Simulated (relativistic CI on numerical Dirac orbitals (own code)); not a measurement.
One change at a time: Pa50+

Base calculation: Dirac-Coulomb-Breit CI, separate exchange-only KLI orbitals for each configuration, model QED (radiative potential, 1s self-energy scaled to tabulated hydrogen-like ionisation energies), unscaled Slater integrals.

Configuration list (outside the closed core [Ar] 3d10): 4s²4p⁶4d⁵, 4s²4p⁶4d⁴4f, 4s²4p⁵4d⁶, 4s²4p⁵4d⁵4f, 4s4p⁶4d⁶, 4s4p⁶4d⁵4f, 4s²4p⁶4d⁴5s, 4s²4p⁶4d³4f5s, 4s²4p⁶4d⁴5p, 4s²4p⁶4d⁴5d, 4s²4p⁵4d⁵5s, 4p⁶4d⁶4f, 4s²4p⁶4d⁴5f, 4s4p⁶4d⁴4f5s, 4s²4p⁶4d³5s5p, 4s²4p⁶4d⁴5g, 4s²4p⁶4d⁴6s, 4p⁶4d⁷, 4p⁵4d⁸, 4p⁵4d⁷4f, 4s²4p⁶4d³5s², 4s²4p⁶4d²4f5s², 4s²4p⁵4d³4f5s², 4s4p⁶4d³4f5s². Double excitations out of closed p, d and f shells are left out; levels of such configurations are missing from the list, as are those of other unlisted configurations, and high levels can miss mixing partners. These lack a partner that the ground configuration has and come out too high: 4s²4p⁵4d⁵5s.

Variants: (1) only the first configuration. Shifts of the energy above 4s²4p⁶4d⁵ ²D5/2, in cm⁻¹, for the lowest level and the first level of each name with at least 55 % of one term (blank where a level changes its place among those of its configuration and J or its character, or is not in the variant):

| Level | Base | Δ(1) |
| --- | --- | --- |
| 4s²4p⁶4d⁵ ²D5/2 | 0 | 0 |
| 4s²4p⁶4d⁵ ²D3/2 | 579050 | -3717 |
| 4s²4p⁶4d⁵ ⁴G9/2 | 843821 | +5331 |
| 4s²4p⁶4d⁵ ²I13/2 | 859661 | +7884 |
| 4s²4p⁶4d⁵ ⁴D1/2 | 864848 | +2974 |
| 4s²4p⁶4d⁵ ²G7/2 | 912457 | +5251 |
| 4s²4p⁶4d⁵ ⁴F5/2 | 924236 | -880 |
| 4s²4p⁶4d⁵ ²P3/2 | 1057222 | +1711 |

At this charge energies of transitions that change n are usually good to better than 1 %, and those within a shell (Δn = 0) to a few per cent.

Ionisation energy from the two ground configurations alone: base 2836.8 eV. The NIST ASD value (theoretical) is 2837 eV.

LS names give the leading component of a level, which can be under half, so a name can repeat, a term be missing and a line seem to break the LS rules.

Time and hardware: of two timed runs behind this, the shorter needed 0.07 s of wall time and the longer 14 s, on one thread of Intel Xeon Platinum 8488C (Sapphire Rapids). The hosts were shared with other jobs, which can slow a run.
